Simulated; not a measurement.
Species: C. Configuration: [He] 2s2 2p2 (the NIST ground configuration). All-electron calculation, Dirac Kohn-Sham, PBE, spin-unpolarised, spherical densities, point nucleus; open shells are shared between the two j in proportion to 2j + 1. Program: a radial shooting solver on a logarithmic mesh with Libxc functionals.

Unscreened Slater integrals over Kohn-Sham orbitals (eV). Large and small components are both included.

F0(2p3/2,2p3/2): 14.108
F2(2p3/2,2p3/2): 6.2449
F0(2p3/2,2p1/2): 14.114
G2(2p3/2,2p1/2): 6.2465
F0(2p3/2,2s1/2): 14.868
G1(2p3/2,2s1/2): 9.0608
F0(2p3/2,1s1/2): 20.678
G1(2p3/2,1s1/2): 1.8208
F0(2p1/2,2p1/2): 14.120
F0(2p1/2,2s1/2): 14.875
G1(2p1/2,2s1/2): 9.0640
F0(2p1/2,1s1/2): 20.696
G1(2p1/2,1s1/2): 1.8240
F0(2s1/2,2s1/2): 15.775
F0(2s1/2,1s1/2): 22.433
G0(2s1/2,1s1/2): 1.5487
F0(1s1/2,1s1/2): 94.907

Cost: the run behind this took 0.06 s (wall time) on one thread (processor not recorded).
